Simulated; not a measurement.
Cartesian coordinates (Å):
```xyz
5

N      0.8067    -0.3050     0.1155
C     -0.5190    -0.1416     0.1710
O     -0.1607     0.7364    -0.6150
H      1.3307     0.2222     0.8366
H     -1.4597    -0.5175     0.5781
```
Charge +1, spin multiplicity 1.

The numbers are results of frozen-core CCSD(T)/cc-pVTZ // M06-2X/def2-TZVP run with an electronic-structure code, not measurements.

| Quantity | Value |
|---|---|
| HF energy | -167.95452 Ha |
| MP2 correlation energy | -0.58157 Ha |

Task: Estimate the CCSD correlation energy, the (T) correction, the total energy and the T1 diagnostic.

Result: 
The CCSD correlation energy is -0.58733 Ha and the (T) correction comes out as -0.03067 Ha. The CCSD(T) total energy is -168.57252 Ha and the T1 diagnostic comes out as 0.024.
